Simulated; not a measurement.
Results of a calculation; reference values are marked as such.
Pt IV, configuration [Xe] 4f14 5d7.

Code: a radial shooting solver on a logarithmic mesh with Libxc functionals. Model: scalar-relativistic Kohn-Sham, SOGGA, spin-polarised, spherical densities, finite nucleus; open shells are filled with parallel spins first (spin-orbit coupling, left out, can overturn this in heavy ions); Fermi nuclear charge, rms radius 5.427 fm.

Energy parts (hartree):
| part | energy |
|---|---|
| total | -18401.7411 |
| kinetic | 20511.3203 |
| electron-nucleus | -45628.6901 |
| Hartree | 7062.9630 |
| exchange-correlation | -347.3343 |

Orbitals (lengths in bohr, moments of r in powers of bohr):
orbital  occ.  eigenvalue (hartree)      <r>
1s up       1             -2881.292  0.01716
1s down     1             -2881.292  0.01716
2s up       1             -507.2922  0.07238
2s down     1             -507.2841  0.07238
2p up       3             -440.0227  0.06524
2p down     3             -440.0160  0.06524
3s up       1             -120.1475   0.1872
3s down     1             -120.1441   0.1872
3p up       3             -100.5473   0.1882
3p down     3             -100.5436   0.1882
3d up       5             -79.24095   0.1705
3d down     5             -79.23495   0.1705
4s up       1             -26.82801   0.4152
4s down     1             -26.82001   0.4152
4p up       3             -20.39635   0.4420
4p down     3             -20.38869   0.4420
4d up       5             -12.57389   0.4683
4d down     5             -12.56489   0.4682
4f up       7              -3.88103   0.5164
4f down     7              -3.86758   0.5149
5s up       1              -5.05516   0.9508
5s down     1              -4.99741   0.9472
5p up       3              -3.36649    1.094
5p down     3              -3.29498    1.090
5d up       5              -1.45734    1.482
5d down     2              -1.37509    1.490

The highest occupied level is 5d down at -37.418 eV. The spin density at the nucleus is -17.17 e/bohr^3 (1s -0.23, 2s -1.81, 3s -0.01, 4s 1.80, 5s -16.92). For comparison, the ionisation energy in NIST's Atomic Spectra Database is 43 eV (theoretical). In exact Kohn-Sham theory the highest level is minus the ionisation energy, but local and semilocal functionals leave it too shallow, through self-interaction and a potential that decays too fast; potentials with the right tail come closer.

Cost: the calculation behind this took 0.37 s on one thread (processor not recorded).
